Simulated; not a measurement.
Species: K2+. Configuration: [Ne] 3s2 3p5 (the NIST ground configuration).

All-electron calculation, Dirac Kohn-Sham, LDA (Slater exchange, VWN5 correlation), spin-unpolarised, spherical densities, point nucleus; open shells fill j = l - 1/2 first. Program: a radial shooting solver on a logarithmic mesh with Libxc functionals.

Energy parts (eV):
| part | energy |
|---|---|
| total | -16305.988 |
| kinetic | 16409.483 |
| electron-nucleus | -38496.889 |
| Hartree | 6629.572 |
| exchange-correlation | -848.154 |

Orbitals (lengths in bohr, moments of r in powers of bohr; <r^-3> diverges for s and p1/2; r(90%) holds 90 % of the orbital's charge):
orbital  occ.  eigenvalue (eV)  r(90%)    <r^-3>
1s1/2       2        -3535.014   0.145         -
2s1/2       2        -375.5371   0.606         -
2p1/2       2        -305.3080   0.578         -
2p3/2       4        -302.4190   0.582     152.8
3s1/2       2         -56.1848    1.85         -
3p1/2       2         -39.4709    2.08         -
3p3/2       3         -39.1678    2.09     16.13
3d3/2       0         -15.5572    3.06    0.9394
3d5/2       0         -15.5397    3.06    0.9332
4s1/2       0         -13.7827    4.84         -
4p1/2       0         -10.1701    5.75         -
4p3/2       0         -10.1261    5.77     2.348
4f5/2       0          -3.6299    11.8  0.005541
4f7/2       0          -3.6298    11.8  0.005540

The highest occupied level is 3p3/2 at -39.168 eV. Summed over all electrons, <r^2> = 15.57 bohr^2, which gives a Langevin (diamagnetic) susceptibility term of -12.3 x 10^-6 cm^3/mol. The density falls to 0.001 e/bohr^3 at r = 3.09 bohr. For comparison, the ionisation energy in NIST's Atomic Spectra Database is 45.803 eV (semi-empirical). In exact Kohn-Sham theory the highest level is minus the ionisation energy, but local and semilocal functionals leave it too shallow, through self-interaction and a potential that decays too fast; potentials with the right tail come closer.

Beside tabulated values, note that spin-unpolarised runs miss the spin-polarisation part of the exchange energy of open shells.

Run time: the run behind this took 0.12 s of wall time on one thread (processor not recorded).
